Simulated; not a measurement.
The same ligand exchange along the group B, Al, Ga, In.

Program: an electronic-structure code. Geometries: PBE0-D4/def2-TZVP. ΔE: electronic, gas phase. CBS: MP2 limit from def2 TZ/QZ plus the TZ coupled-cluster correction, frozen cores. This one scheme is used for every species. For Ga outer-core shells are correlated without core-valence functions, which leaves a few kJ/mol of doubt a bond. Scalar relativity is left out up to krypton. Each species was taken in one conformer, which may not be the lowest.

Order these by ΔE at CCSD(T)/CBS, lowest first. (An estimate is asked.)
A. `C=C[CH2][Al]([F])[F]` + CH₃SH → `C[S][Al]([F])[F]` + `C=CC`
B. `C=CCB(F)F` + CH₃SH → `CSB(F)F` + `C=CC`
C. `C=C[CH2][Ga]([F])[F]` + CH₃SH → `C[S][Ga]([F])[F]` + `C=CC`

A (-103.1 kJ/mol), C (-80.7 kJ/mol), B (-57.1 kJ/mol).

Largest T1 diagnostic: 0.014, for `C[S][Ga]([F])[F]`.

Wall times of runs on species here: PBE0-D4/def2-TZVP vibrational analysis (8 runs), 7.5 s to 4.4 min each. They ran on 2 to 4 threads of various AMD EPYC, Arm Neoverse and Intel Xeon processors (where recorded), plus one NVIDIA H100 GPU for one of the runs. Some shared hosts and GPUs; development build.
